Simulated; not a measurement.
Reactions of CH5Al2FOS, SMILES `[OH][AlH][Al]([F])[CH2]S`.

Program: an electronic-structure code. Geometries: PBE0-D4/def2-TZVP. ΔE: electronic, gas phase. CBS: MP2 limit from def2 TZ/QZ plus the TZ coupled-cluster correction, frozen cores. This one scheme is used for every species, atoms too. For atomizations the MP2-based limit and the directly extrapolated one differ by several kJ/mol either way, and by 10 to 25 for some Ge, Se and Sn compounds, so smaller differences from it don't rank the levels. No spin–orbit coupling; open shells (•) take unrestricted orbitals. Spin–orbit coupling would lower the free atoms: a little for Al, C, F, O, S. Bonds to Se are less sure, by a few kJ/mol each and by 10 to 20 or more in all where they break to atoms, as the def2 sets lack core-valence functions. Scalar relativity is left out up to krypton. One conformer a species, not always the lowest. Close contacts that the SMILES don't draw, and that count in the energies: S···Al 2.50 Å in `[OH][AlH][Al]([F])[CH2]S`; Se···Al 2.72 Å in `[OH][AlH][CH2][SeH]`.

Q: Order these by ΔE at CCSD(T)/CBS, lowest first. (Best estimate.)
A. `[OH][AlH][Al]([F])[CH2]S` + CH₃SH → `C[S][AlH][OH]` + `[F][AlH][CH2]S`
B. `[OH][AlH][Al]([F])[CH2]S` → 2 Al• + C• + F• + 5 H• + O• + S•
C. `[OH][AlH][Al]([F])[CH2]S` + `C[SeH]` → `[OH][AlH][CH2][SeH]` + `[F][AlH][CH2]S`
D. `[OH][AlH][Al]([F])[CH2]S` + NH₃ → `[NH2][AlH][OH]` + `[F][AlH][CH2]S`

A: A (-78.0 kJ/mol), D (-60.3 kJ/mol), C (+16.6 kJ/mol), B (+3809.8 kJ/mol).

Largest T1 diagnostic: 0.018, for Al•.

Wall times of runs on species here (4 to 11 atoms): PBE0-D4/def2-TZVP relaxation (8 runs), 2.4 to 66 s each; PBE0-D4/def2-TZVP vibrational analysis (8 runs), 7.5 s to 2.5 min each. They ran on 2 to 4 threads of various AMD EPYC, Arm Neoverse and Intel Xeon processors (where recorded). Some hosts were shared, so the times are rough. The program was a development build.
